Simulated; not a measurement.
Results of a calculation; reference values are marked as such.
Fm2+, 98 electrons, occupied as [Rn] 5f10 7s2 (not the ground configuration).

Level of theory: Dirac Kohn-Sham, PBE, spin-unpolarised, spherical densities, finite nucleus; open shells fill j = l - 1/2 first; Fermi nuclear charge, rms radius 5.89 fm (estimated from 0.836 A^(1/3) + 0.57 fm) (a radial shooting solver on a logarithmic mesh with Libxc functionals).

Energy parts (hartree):
| part | energy |
|---|---|
| total | -34879.9833 |
| kinetic | 44891.7194 |
| electron-nucleus | -91968.0390 |
| Hartree | 12756.0271 |
| exchange-correlation | -559.6907 |

Orbitals (lengths in bohr, moments of r in powers of bohr; <r^-3> diverges for s and p1/2; r(max) is where P^2 peaks):
1s1/2: occ. 2; eigenvalue (hartree) -5224.483; r(max) 0.006922; <r^4> 1.242e-07; <r> 0.01201
2s1/2: occ. 2; eigenvalue (hartree) -1008.945; r(max) 0.04254; <r^4> 0.00001609; <r> 0.04948
2p1/2: occ. 2; eigenvalue (hartree) -977.3382; r(max) 0.02952; <r^4> 8.905e-06; <r> 0.03950
2p3/2: occ. 4; eigenvalue (hartree) -762.5015; r(max) 0.03955; <r^4> 0.00001968; <r^-3> 48050; <r> 0.05089
3s1/2: occ. 2; eigenvalue (hartree) -262.0436; r(max) 0.1207; <r^4> 0.0005712; <r> 0.1294
3p1/2: occ. 2; eigenvalue (hartree) -247.2315; r(max) 0.1110; <r^4> 0.0004749; <r> 0.1208
3p3/2: occ. 4; eigenvalue (hartree) -196.6606; r(max) 0.1307; <r^4> 0.0008437; <r^-3> 12370; <r> 0.1412
3d3/2: occ. 4; eigenvalue (hartree) -173.3053; r(max) 0.09984; <r^4> 0.0005221; <r^-3> 2220; <r> 0.1211
3d5/2: occ. 6; eigenvalue (hartree) -163.5881; r(max) 0.1049; <r^4> 0.0006114; <r^-3> 1619; <r> 0.1270
4s1/2: occ. 2; eigenvalue (hartree) -70.62436; r(max) 0.2676; <r^4> 0.01112; <r> 0.2792
4p1/2: occ. 2; eigenvalue (hartree) -63.70259; r(max) 0.2626; <r^4> 0.01105; <r> 0.2760
4p3/2: occ. 4; eigenvalue (hartree) -49.97365; r(max) 0.2998; <r^4> 0.01837; <r^-3> 3419; <r> 0.3147
4d3/2: occ. 4; eigenvalue (hartree) -39.03296; r(max) 0.2864; <r^4> 0.01836; <r^-3> 586.6; <r> 0.3084
4d5/2: occ. 6; eigenvalue (hartree) -36.59522; r(max) 0.2967; <r^4> 0.02098; <r^-3> 414.9; <r> 0.3195
4f5/2: occ. 6; eigenvalue (hartree) -22.18044; r(max) 0.2476; <r^4> 0.01952; <r^-3> 107.6; <r> 0.3022
4f7/2: occ. 8; eigenvalue (hartree) -21.50330; r(max) 0.2520; <r^4> 0.02080; <r^-3> 99.52; <r> 0.3075
5s1/2: occ. 2; eigenvalue (hartree) -17.01752; r(max) 0.5443; <r^4> 0.1809; <r> 0.5673
5p1/2: occ. 2; eigenvalue (hartree) -14.15009; r(max) 0.5550; <r^4> 0.2082; <r> 0.5839
5p3/2: occ. 4; eigenvalue (hartree) -10.58944; r(max) 0.6289; <r^4> 0.3499; <r^-3> 881.9; <r> 0.6648
5d3/2: occ. 4; eigenvalue (hartree) -6.38114; r(max) 0.6651; <r^4> 0.5332; <r^-3> 130.2; <r> 0.7254
5d5/2: occ. 6; eigenvalue (hartree) -5.85152; r(max) 0.6881; <r^4> 0.6194; <r^-3> 90.35; <r> 0.7526
5f5/2: occ. 6; eigenvalue (hartree) -1.22279; r(max) 0.8079; <r^4> 3.051; <r^-3> 13.35; <r> 1.022
5f7/2: occ. 4; eigenvalue (hartree) -1.14277; r(max) 0.8241; <r^4> 3.463; <r^-3> 12.01; <r> 1.050
6s1/2: occ. 2; eigenvalue (hartree) -3.14369; r(max) 1.132; <r^4> 4.068; <r> 1.230
6p1/2: occ. 2; eigenvalue (hartree) -2.25954; r(max) 1.219; <r^4> 6.209; <r> 1.353
6p3/2: occ. 4; eigenvalue (hartree) -1.65661; r(max) 1.419; <r^4> 12.09; <r^-3> 140.6; <r> 1.594
7s1/2: occ. 2; eigenvalue (hartree) -0.70842; r(max) 2.700; <r^4> 140.0; <r> 2.983

The highest occupied level is 7s1/2 at -19.277 eV. The density falls to 0.001 e/bohr^3 at r = 4.39 bohr. Summed over all electrons, <r^2> = 65.06 bohr^2, which gives a Langevin (diamagnetic) susceptibility term of -51.5 x 10^-6 cm^3/mol. The electron density at the nucleus is 1.218e+07 e/bohr^3.

The run behind this took 0.26 s of wall time on one thread (processor not recorded).
